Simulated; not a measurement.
The numbers below are computed, except where a source is named.
Species: Dy+. Configuration: [Xe] 4f10 6s1.

Code: a radial shooting solver on a logarithmic mesh with Libxc functionals. Model: scalar-relativistic Kohn-Sham, BLYP, spin-polarised, spherical densities, finite nucleus; open shells are filled with parallel spins first (spin-orbit coupling, left out, can overturn this in heavy ions); Fermi nuclear charge, rms radius 5.2218 fm.

Energy parts (eV):
part                      energy
total                 -330806.19
kinetic                356842.00
electron-nucleus      -809074.52
Hartree                128604.71
exchange-correlation    -7178.37

Orbitals (lengths in bohr, moments of r in powers of bohr; r(90%) holds 90 % of the orbital's charge):
| orbital | occ. | eigenvalue (eV) | r(90%) | <r^2> |
|---|---|---|---|---|
| 1s up | 1 | -53662.90 | 0.0382 | 0.0006094 |
| 1s down | 1 | -53662.89 | 0.0382 | 0.0006094 |
| 2s up | 1 | -8941.530 | 0.139 | 0.009520 |
| 2s down | 1 | -8941.488 | 0.139 | 0.009520 |
| 2p up | 3 | -7935.680 | 0.129 | 0.007706 |
| 2p down | 3 | -7935.648 | 0.129 | 0.007706 |
| 3s up | 1 | -1995.378 | 0.344 | 0.06289 |
| 3s down | 1 | -1993.828 | 0.344 | 0.06283 |
| 3p up | 3 | -1686.528 | 0.349 | 0.06317 |
| 3p down | 3 | -1684.984 | 0.349 | 0.06310 |
| 3d up | 5 | -1288.861 | 0.330 | 0.05287 |
| 3d down | 5 | -1287.676 | 0.330 | 0.05278 |
| 4s up | 1 | -400.7733 | 0.761 | 0.3170 |
| 4s down | 1 | -397.2822 | 0.761 | 0.3171 |
| 4p up | 3 | -299.0734 | 0.817 | 0.3589 |
| 4p down | 3 | -295.6283 | 0.817 | 0.3591 |
| 4d up | 5 | -160.5423 | 0.917 | 0.4315 |
| 4d down | 5 | -157.1616 | 0.918 | 0.4327 |
| 5s up | 1 | -55.9209 | 1.87 | 1.893 |
| 5s down | 1 | -54.2005 | 1.89 | 1.926 |
| 5p up | 3 | -32.1533 | 2.27 | 2.699 |
| 5p down | 3 | -30.8648 | 2.30 | 2.760 |
| 4f up | 7 | -10.5434 | 1.51 | 1.016 |
| 6s up | 1 | -9.1812 | 5.31 | 15.04 |
| 6s down | 0 | -8.5029 | 5.40 | 15.49 |
| 4f down | 3 | -7.6305 | 1.61 | 1.160 |

The highest occupied level is 4f down at -7.630 eV. The configuration is held as typed, so some empty levels lie below it. For comparison, the ionisation energy in NIST's Atomic Spectra Database is 11.65 eV (semi-empirical). In exact Kohn-Sham theory the highest level is minus the ionisation energy, but local and semilocal functionals leave it too shallow, through self-interaction and a potential that decays too fast; potentials with the right tail come closer. Spin moment in Bohr magnetons: 5. The density falls to 0.001 e/bohr^3 at r = 4.42 bohr.

The run behind this took 0.29 s (wall time) on one thread (processor not recorded).
